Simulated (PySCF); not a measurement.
Molecule: `InChI=1S/H2O.3O.V/h1H2;;;;/q;;2*-1;+1/p-1`.

Atoms are numbered as in `[O:1]=[V:2]([O-:3])([O-:4])[OH:5]`. Hydrogens are named by the atom that carries them.

Geometry PBE0-D3(BJ)/def2-SVP throughout; GIAO in PySCF 2.14.0 with density-fitted response routines, gas phase, one conformer, non-relativistic; equivalent atoms averaged; functional PBE0.

**Question.** How do the absolute shieldings σ depend on the basis set? (ppm; last column core-seconds on shared hosts with different chips, so compare them loosely)

**Answer.** 
```csv
basis set,functions,O1/O3/O4,O5,V2,H(O5),core-s
STO-3G,39,-2.8,388.3,581.3,38.92,2
6-31G,65,-503.1,265.6,-1385.4,33.13,4
pcSseg-0,65,-621.2,270.9,-1464.3,32.82,4.3
6-31G*,92,-456.2,270.3,-1354.2,31.80,5.5
def2-SVP,92,-517.6,276.1,-1397.2,31.15,5.5
cc-pVDZ,104,-487.5,265.7,-1596.0,30.98,7.1
pcSseg-1,118,-548.7,289.3,-1549.5,30.23,13
aug-cc-pVDZ,160,-428.7,288.9,-1589.6,30.92,18
def2-TZVP,175,-489.6,281.8,-1477.8,31.21,14
cc-pVTZ,202,-500.7,274.3,-1534.7,30.44,25
pcSseg-2,231,-492.3,291.0,-1540.4,30.22,11
```

**Question.** Which nucleus moves most, in ppm?

**Answer.** V2 (V bonded to 4 O): from -1596.0 ppm with cc-pVDZ to 581.3 ppm with STO-3G. The smallest spread is 8.70 ppm, at H(O5).

**Question.** Taking the largest basis, pcSseg-2 (231 functions), as the yardstick, rank the others by their worst heavy-atom deviation.

**Answer.** cc-pVTZ 16.8 ppm (202 functions), cc-pVDZ 55.6 ppm (104 functions), pcSseg-1 56.4 ppm (118 functions), def2-TZVP 62.5 ppm (175 functions), aug-cc-pVDZ 63.6 ppm (160 functions), pcSseg-0 128.9 ppm (65 functions), def2-SVP 143.2 ppm (92 functions), 6-31G 155.0 ppm (65 functions), 6-31G* 186.2 ppm (92 functions), STO-3G 2121.7 ppm (39 functions).

A small basis that lands close on one nucleus may do so by chance; judge by the trend and by all nuclei.

Hardware used for the timed runs behind this: one thread of various AMD EPYC and Intel Xeon processors (where recorded). Some machines were shared with other jobs.
